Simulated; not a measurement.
Results of a calculation; reference values are marked as such.
Cm54+, 42 electrons, occupied as [Kr] 4d6 (the NIST ground configuration). Code: a radial shooting solver on a logarithmic mesh with Libxc functionals. Model: Dirac Kohn-Sham, PBE, spin-unpolarised, spherical densities, point nucleus; open shells fill j = l - 1/2 first.

Spin-orbit splittings of the eigenvalues, e(l+1/2) - e(l-1/2), with zeta = 2 splitting/(2l+1) and mean radii in bohr:

shell  occ.  splitting (eV)  zeta (eV)  <r> j=l-1/2  <r> j=l+1/2
2p        6            4747       3165      0.04252      0.05331
3p        6            1132      754.8       0.1280       0.1465
3d       10           225.1      90.05       0.1259       0.1312
4p        6           367.6      245.0       0.2730       0.3010
4d        6           73.12      29.25       0.2881       0.2956

The run behind this took 0.1 s on one thread (processor not recorded).
